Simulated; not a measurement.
Ru(C5H4Me)(CO)2(OH) (C₈H₈O₃Ru), relaxed as a triplet with UKS r2SCAN-D4/def2-SVP, starting from the r2SCAN-D4/def2-SVP geometry of the neutral singlet. Force threshold 0.03 eV/Å.

In the def2 sets Ru takes a core potential; there is no spin–orbit coupling. The relaxation made no stability test and no search for a lower SCF solution. At r2SCAN-D4/def2-SVP a singlet of charge 0 lies 1.73 eV below the triplet, each at its own geometry.

Start:

Cartesian coordinates in Å:
```
Ru 0.0255 0.9452 -0.3023
C -0.1194 -1.2264 0.4481
C -1.1090 -1.7421 1.4436
C -0.2455 -1.2487 -0.9723
C 0.9354 -0.7273 -1.5707
C 1.8321 -0.3661 -0.5011
C 1.1872 -0.6697 0.7332
H -1.0363 -1.1995 2.3975
H -0.9347 -2.8114 1.6516
H -2.1359 -1.6342 1.0658
H -1.1540 -1.5226 -1.5107
H 1.1244 -0.6201 -2.6382
H 2.8366 0.0424 -0.6161
H 1.6138 -0.5348 1.7285
C 0.7928 2.4535 -1.0475
O 1.3458 3.3592 -1.5086
C -0.4350 1.8522 1.2376
O -0.6762 2.3615 2.2487
O -1.7783 1.1863 -1.1902
H -2.0694 2.1027 -1.0967
```

```csv
step,energy (eV),largest force component (eV/Å),SCF passes
1,-17132.4272,1.493,29
2,-17132.7602,0.726,33
3,-17132.8012,0.637,32
4,-17132.8170,0.380,33
5,-17132.8333,0.117,33
6,-17132.8373,0.188,34
7,-17132.8437,0.343,34
8,-17132.8618,0.522,33
9,-17132.8857,0.617,33
10,-17132.9117,1.427,33
11 (rejected),-17132.8201,1.260,38
12 (rejected),-17132.8655,1.034,34
13,-17132.9159,0.424,33
14,-17132.9241,0.513,32
15,-17132.9324,0.204,32
16,-17132.9392,0.139,28
17,-17132.9440,0.105,30
18,-17132.9517,0.390,33
19,-17132.9653,0.288,28
20,-17132.9811,0.163,34
21,-17132.9852,0.143,28
22,-17132.9877,0.053,29
23,-17132.9884,0.036,28
24,-17132.9892,0.031,27
25,-17132.9896,0.037,29
26,-17132.9898,0.038,29
27,-17132.9899,0.032,30
28,-17132.9901,0.021,30
```

Force components are those of the run's own axes.

End:

```xyz
20

Ru   -0.2025    1.1256   -0.3559
C    -0.0927   -1.1904    0.3487
C    -1.1644   -1.7110    1.2453
C    -0.1475   -1.1273   -1.0868
C     1.1025   -0.6557   -1.5558
C     1.9691   -0.4738   -0.4227
C     1.2163   -0.7411    0.7362
H    -1.0463   -1.3320    2.2715
H    -1.1310   -2.8139    1.2901
H    -2.1522   -1.4098    0.8672
H    -1.0131   -1.3905   -1.6947
H     1.3775   -0.5069   -2.6014
H     2.9865   -0.0822   -0.4541
H     1.5677   -0.6590    1.7664
C     1.0895    2.3309   -1.0698
O     1.6979    3.1798   -1.5667
C    -0.5121    2.3430    0.9758
O    -0.7016    3.0693    1.8581
O    -2.1439    0.7013   -0.5074
H    -2.6997    1.3436   -0.0439
```

By distances, no bond broke or formed. The bond that changes most is Ru1–C6, from 2.24 to 2.70 Å (atoms count from 1).

No frequencies were taken in this run, so the end may be a saddle point.

Run time 6.4 min (4 threads of Arm Neoverse V2 on a shared host).
